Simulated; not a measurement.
`CC#[C][Zn][Cl]` + H–F → `[F][Zn][Cl]` + `C#CC` at 600 K and 1 bar (ligand exchange at a Zn–C bond).

Computed with an electronic-structure code on PBE0-D4/def2-TZVP structures; ΔE is electronic, products minus reactants. CCSD(T)/CBS adds triple-zeta CCSD(T) − MP2 to the extrapolated MP2 energy (def2 sets, frozen cores). This one scheme is used for every species. Scalar relativity is left out up to krypton.

```
         species  CCSD(T)/CBS energy (Eh)  H − E (kJ/mol)  S (J/(mol·K))
`CC#[C][Zn][Cl]`              -2354.13195           180.7          416.1
             H–F               -100.39570            42.3          194.0
   `[F][Zn][Cl]`              -2338.03728            39.0          311.0
          `C#CC`               -116.49627           182.1          298.5
```

H − E and S are ideal-gas, rigid-rotor, harmonic terms from PBE0-D4/def2-TZVP. 1 Eh = 2625.50 kJ/mol, R = 8.31446 J/(mol·K).

Question: By hand: ΔE, ΔH, ΔS and ΔG.

Answer: ΔE = (-2338.03728) + (-116.49627) − (-2354.13195) − (-100.39570) = -0.00590 Eh = -15.5 kJ/mol. Δ(H − E) = 39.0 + 182.1 − 180.7 − 42.3 = -1.9, so ΔH = -17.4 kJ/mol. ΔS = 311.0 + 298.5 − 416.1 − 194.0 = -0.6 J/(mol·K). ΔG = -17.4 − 600 × (-0.6)/1000 = -17.0 kJ/mol.

Question: By hand: the equilibrium constant, and the temperature at which ΔG would vanish if ΔH and ΔS stayed fixed.

Answer: log₁₀ K = −ΔG/(RT ln 10) = 1.5. ΔG = 0 at ΔH/ΔS = 29000 K, far beyond where these terms or the molecules hold.

The number of gas molecules stays the same, so ΔS is small and ΔH decides. A doubt of 5 kJ/mol in ΔE shifts log₁₀ K by 0.4 here. These are equilibria of isolated gas molecules and say nothing of rates. Largest T1 diagnostic: 0.016 (customary marks: 0.02 for closed shells, 0.045 for open ones).

Wall-clock times of runs on species here (2 to 8 atoms): PBE0-D4/def2-TZVP relaxation (4 runs), 0.76 to 24 s each; PBE0-D4/def2-TZVP vibrational analysis (4 runs), 1.2 s to 1.9 min each. They ran on 2 to 4 threads of Arm Neoverse V1 or Arm Neoverse V2 (where recorded). Some hosts were shared, so the times are rough. The program was a development build.
